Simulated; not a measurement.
Ni III, configuration [Ne] 3s2 3p5.5 3d8 4d0.5 (fractional occupations, a model configuration).

Calculated with a radial shooting solver on a logarithmic mesh with Libxc functionals: scalar-relativistic Kohn-Sham, SOGGA, spin-polarised, spherical densities, point nucleus; open shells are filled with parallel spins first.

Energy parts (Ry):
part                       energy
total                 -3033.11284
kinetic                3075.28736
electron-nucleus      -7235.43293
Hartree                1249.11778
exchange-correlation   -122.08506

Orbitals (lengths in bohr, moments of r in powers of bohr):
orbital  occ.  eigenvalue (Ry)   <1/r>     <r^2>      <r>
1s up       1        -605.0928   28.07  0.003940  0.05412
1s down     1        -605.0721   28.07  0.003940  0.05412
2s up       1        -74.07556   6.065   0.07094   0.2452
2s down     1        -73.96952   6.070   0.07081   0.2450
2p up       3        -64.03689   5.955   0.05697   0.2154
2p down     3        -63.94578   5.959   0.05685   0.2152
3s up       1        -10.16043   1.925    0.6279   0.7376
3s down     1         -9.92780   1.918    0.6319   0.7398
3p up       3         -7.24608   1.782    0.7031   0.7726
3p down   2.5         -7.01897   1.773    0.7106   0.7764
3d up       5         -2.59494   1.434     1.081   0.9182
3d down     3         -2.38837   1.412     1.141   0.9399
4d up     0.5         -0.67489  0.3023     20.42    4.239

The highest occupied level is 4d up at -9.182 eV. Spin moment in Bohr magnetons: 3.

Cost: the run behind this took 0.17 s of wall time on one thread (processor not recorded).
